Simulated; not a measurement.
Reaction (redistribution): `NB[SeH]` + `B[CH](B)[AlH2]` → `B[CH]([AlH2])BN` + `B[SeH]`

Program: an electronic-structure code. Geometries: PBE0-D4/def2-TZVP. ΔE: electronic, gas phase. CCSD(T)/CBS is the MP2 limit (def2-TZVPP, def2-QZVPP) plus CCSD(T) − MP2 in def2-TZVPP, frozen cores. Functionals use def2-TZVPP. For Se outer-core shells are correlated without core-valence functions, which leaves a few kJ/mol of doubt a bond. Scalar relativity is left out up to krypton. One conformer a species, not always the lowest. Close contacts that the SMILES don't draw, and that count in the energies: H···Al 2.01 Å in `B[CH](B)[AlH2]`.

Is it downhill or uphill in electronic energy at CCSD(T)/CBS, and by how much? (An estimate is asked.)

The calculation gave: Downhill: ΔE = -6.9 kJ/mol.

What do these levels give: ωB97X-V, ωB97M-V, PBE0, SCS-MP2/def2-TZVPP, HF/CBS(def2), MP2/CBS(def2)? (Estimate.)

The calculation gave: ωB97X-V -7.1, ωB97M-V -6.9, PBE0 -6.9, SCS-MP2/def2-TZVPP -7.8, HF/CBS(def2) -7.8, MP2/CBS(def2) -4.9 kJ/mol.

Largest T1 diagnostic among the species: 0.014.

Wall times of runs on species here (5 to 13 atoms): PBE0-D4/def2-TZVPP single point (4 runs), 1.2 to 5.5 s each on 2 to 4 threads; CCSD(T)/def2-QZVPP single point, 3.2 min on 2 threads. They ran on AMD EPYC 7R43 or Arm Neoverse V1 (where recorded). Some hosts were shared with other jobs. The program was a development build.
